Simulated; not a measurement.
Input (RI-MP2/def2-TZVPPD):
A basis named .json is the Basis Set Exchange file of that set.

Input:
```yaml
crystal:
  periodic: [false, false, false]
  atoms:
    - {symbol: Zr, position_ang: [0.06422498, 0.21438028, 0.09000312]}
    - {symbol: F, position_ang: [1.58486189, -0.69147257, -0.44163610]}
    - {symbol: F, position_ang: [-0.81867249, -0.74462496, 1.40009749]}
    - {symbol: F, position_ang: [-1.05163377, 0.48329629, -1.35847528]}
basis:
  gaussian:
    orbitals: def2-TZVPPD.json
    fitting: {mean_field: def2-universal-jkfit, correlation: def2-TZVPPD-RIFIT.json}
total_charge: 1
magnetization: {spin_polarized: false}
correlation: {method: mp2, electrons: outside_noble_gas}
```

Output:

```
Functional definition: HF
integrals: 0.13 GiB planned
486 factors; integrals over basis functions are off by at most 1.6e0 eV
452 factors; integrals over basis functions are off by at most 9.6e-1 eV
mean field: 0.44 GiB planned
mean field evaluation 1: about -9373.8166 eV, gradient 9.1e1 eV
mean field evaluation 2: about -9375.7137 eV, gradient 8.8e1 eV
mean field evaluation 4: about -9386.3149 eV, gradient 7.7e-1 eV
mean field evaluation 8: about -9386.3175 eV, gradient 1.3e-6 eV
mean field -9386.31753733 eV, -344.9408072225 hartree, gradient 1.3e-6 eV, S^2 0.000000; 0 other end points of the search recorded, 0 dependent functions left out
7 core orbitals not correlated
reference -9386.31753733 eV, -344.9408072225 hartree; 12, 12 occupied and 157, 157 virtual orbitals, 452 factors
second order -23.71239591 eV of doubles, -0.00000000 eV of singles
Total energy: -9410.02993324 eV, -345.8122216994 hartree
```

The spin state was set by rule; other spins were not relaxed.
